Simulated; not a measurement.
Ionisation ladder of protactinium, from Pa to Pa2+. Each ion is in the ground configuration listed by NIST, and IE = E(next ion) - E(this ion). All-electron calculation, scalar-relativistic Kohn-Sham, r2SCAN, spin-polarised, spherical densities, finite nucleus; open shells are filled with parallel spins first (spin-orbit coupling, left out, can overturn this in heavy ions); meta-GGA in the generalised Kohn-Sham scheme; Fermi nuclear charge, rms radius 5.6995 fm. Program: a radial shooting solver on a logarithmic mesh with Libxc functionals.

| species | configuration | E (hartree) | IE, Delta-SCF (eV) | -e(HOMO) (eV) | HOMO | <r> HOMO (bohr) | IE, NIST (eV) | kind | error (eV) |
|---|---|---|---|---|---|---|---|---|---|
| Pa | [Rn] 5f2 6d1 7s2 | -27193.8328 | 5.646 | 2.703 | 5f up | 1.60 | 5.9 | semi-emp. | -0.244 |
| Pa+ | [Rn] 5f2 7s2 | -27193.6253 | 12.110 | 9.606 | 7s down | 3.85 | 11.9 | semi-emp. | +0.210 |
| Pa2+ | [Rn] 5f2 6d1 | -27193.1803 | 17.921 | 14.261 | 6d up | 2.76 | 18.6 | semi-emp. | -0.679 |

Reference values: NIST Atomic Spectra Database (exp. = measured, semi-emp. = semi-empirical, theory = theoretical value adopted there). Errors are taken from the NIST values before rounding. The ionisation energy per charge of the ion left behind rises most, in proportion, at Pa+ ([Rn] 5f2 7s2), from 5.646 to 6.055 eV. Against the entries that are not theoretical the mean signed error is -2.0 % and the largest -4.1 %. Open shells are spherical and high-spin; term and fine-structure splittings are not resolved. Spin-orbit splitting is averaged out at the scalar-relativistic level.

Run times: 4 timed runs behind this took 0.25 to 3.1 s of wall time each, on one thread (processor not recorded).
